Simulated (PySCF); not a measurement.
The multiplicity was assumed; other spin states weren't computed. def2 core potentials replace the inner electrons of Zr.

Delta-SCF ions had no search for a lower state. Excitations are Tamm–Dancoff values on a coarser integration grid. The basis has no diffuse functions, so Rydberg states are missing or too high.

**C8H8OZr with the pieces (SMILES) c1cc[cH-]cc[cH-]c1 (charge 0, multiplicity 1)**

These are TPSSh-D3(BJ)/def2-TZVP // r2SCAN-D4/def2-SVP run with PySCF 2.14.0 values and carry that method's errors.

```yaml
HOMO: -6.08 eV
dipole_moment: 3.13 D
LUMO: -0.92 eV
HOMO–LUMO gap: 5.16 eV
S1 excitation (TDA): 4.66 eV
S1 oscillator strength: 0.000
T1 excitation (TDA): 4.40 eV
S1–T1 gap (TDA): 0.26 eV
vertical ionisation energy (Delta-SCF): 8.12 eV
charge on the central atom (Mulliken): 1.05 e
total_energy: -432.2220 Ha
cost: about 110 core-minutes (a rough figure)
```

```xyz
18

Zr    -0.0014     0.0005     1.2638
C      1.8565     0.0010    -0.3273
C      1.3120     1.3132    -0.3285
C     -0.0009     1.8560    -0.3301
C     -1.3130     1.3115    -0.3312
C     -1.8559    -0.0013    -0.3313
C     -1.3114    -1.3135    -0.3302
C      0.0015    -1.8563    -0.3286
C      1.3137    -1.3118    -0.3274
H      2.9438     0.0018    -0.2035
H      2.0803     2.0826    -0.2053
H     -0.0017     2.9435    -0.2079
H     -2.0825     2.0800    -0.2097
H     -2.9434    -0.0020    -0.2097
H     -2.0799    -2.0828    -0.2079
H      0.0021    -2.9437    -0.2054
H      2.0829    -2.0802    -0.2035
O     -0.0030     0.0016     3.0237
```
Charge 0, spin multiplicity 1.
